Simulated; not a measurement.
Ho3+, configuration [Kr] 4d10 4f10 5s2 5p4 6s2 (not the ground configuration).

All-electron calculation, scalar-relativistic Kohn-Sham, r2SCAN, spin-polarised, spherical densities, finite nucleus; open shells are filled with parallel spins first (spin-orbit coupling, left out, can overturn this in heavy ions); meta-GGA in the generalised Kohn-Sham scheme; Fermi nuclear charge, rms radius 5.2022 fm. Program: a radial shooting solver on a logarithmic mesh with Libxc functionals.

Energy parts (hartree):
| part | energy |
|---|---|
| total | -12612.5545 |
| kinetic | 13639.1429 |
| electron-nucleus | -30805.3958 |
| Hartree | 4822.9436 |
| exchange-correlation | -269.2452 |

Orbitals (lengths in bohr, moments of r in powers of bohr; r(90%) holds 90 % of the orbital's charge):
| orbital | occ. | eigenvalue (hartree) | r(90%) | <r^4> |
|---|---|---|---|---|
| 1s up | 1 | -2043.779 | 0.0376 | 9.267e-07 |
| 1s down | 1 | -2043.769 | 0.0376 | 9.267e-07 |
| 2s up | 1 | -344.0896 | 0.136 | 0.0001448 |
| 2s down | 1 | -344.0876 | 0.136 | 0.0001448 |
| 2p up | 3 | -304.9119 | 0.127 | 0.0001097 |
| 2p down | 3 | -304.9053 | 0.127 | 0.0001097 |
| 3s up | 1 | -78.50565 | 0.337 | 0.005481 |
| 3s down | 1 | -78.42022 | 0.336 | 0.005465 |
| 3p up | 3 | -66.47228 | 0.342 | 0.005791 |
| 3p down | 3 | -66.38515 | 0.342 | 0.005771 |
| 3d up | 5 | -51.18558 | 0.323 | 0.004581 |
| 3d down | 5 | -51.11678 | 0.323 | 0.004559 |
| 4s up | 1 | -17.09018 | 0.744 | 0.1339 |
| 4s down | 1 | -16.90114 | 0.745 | 0.1339 |
| 4p up | 3 | -13.10776 | 0.799 | 0.1764 |
| 4p down | 3 | -12.92041 | 0.799 | 0.1761 |
| 4d up | 5 | -7.70435 | 0.893 | 0.2743 |
| 4d down | 5 | -7.51463 | 0.893 | 0.2732 |
| 5s up | 1 | -3.47118 | 1.75 | 4.071 |
| 5s down | 1 | -3.26212 | 1.77 | 4.281 |
| 5p up | 3 | -2.45618 | 2.01 | 7.129 |
| 5p down | 1 | -2.27618 | 2.07 | 7.943 |
| 4f up | 7 | -1.80684 | 1.28 | 1.275 |
| 4f down | 3 | -1.61549 | 1.30 | 1.417 |
| 5d up | 0 | -1.20236 | 2.81 | 26.42 |
| 5d down | 0 | -1.10248 | 3.00 | 33.71 |
| 6s up | 1 | -1.02419 | 3.97 | 108.3 |
| 6s down | 1 | -1.00775 | 4.03 | 115.6 |
| 6p up | 0 | -0.77238 | 4.52 | 183.2 |
| 6p down | 0 | -0.76019 | 4.61 | 196.7 |

The highest occupied level is 6s down at -27.422 eV. The configuration is held as typed, so some empty levels lie below it. The electron density at the nucleus is 8.472e+05 e/bohr^3 (large components only). The density falls to 0.001 e/bohr^3 at r = 4.25 bohr.

Time and hardware: the run behind this took 0.25 s on one thread (processor not recorded).
